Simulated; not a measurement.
Kinetic energies: the exact non-interacting value of the Kohn-Sham orbitals and orbital-free approximations, in hartree. Species: As [Ar] 3d10 4s2 4p3; Ir47+ [Ar] 3d10 4s2. Calculated with a radial shooting solver on a logarithmic mesh with Libxc functionals: non-relativistic Kohn-Sham, r2SCAN, spin-polarised, spherical densities, point nucleus; meta-GGA in the generalised Kohn-Sham scheme. Every spin shell is full or empty, so the densities are truly spherical. Functionals are evaluated on that one density, not self-consistently.

functional,As,Ir47+
exact,2234.47,15255.3
Thomas-Fermi,2098.8,14498
von Weizsacker,1067.7,6133.3
TF + vW,3166.5,20632
TF + vW/9,2217.5,15180
TF + vW/5,2312.4,15725
LC94,2234.5,15289
APBEK,2236.3,15296
revAPBEK,2241.4,15322
Perdew 92,2217.7,15181
Thakkar,2223.7,15185
Pearson,2209.0,15137
LKT,2738.6,18115
PG1,2633.3,17512
DePristo-Kress,2232.2,15260
Ernzerhof,2225.6,15224

Run times: of two timed runs behind this, the shorter took 0.21 s of wall time and the longer 0.27 s, on one thread (processor not recorded).
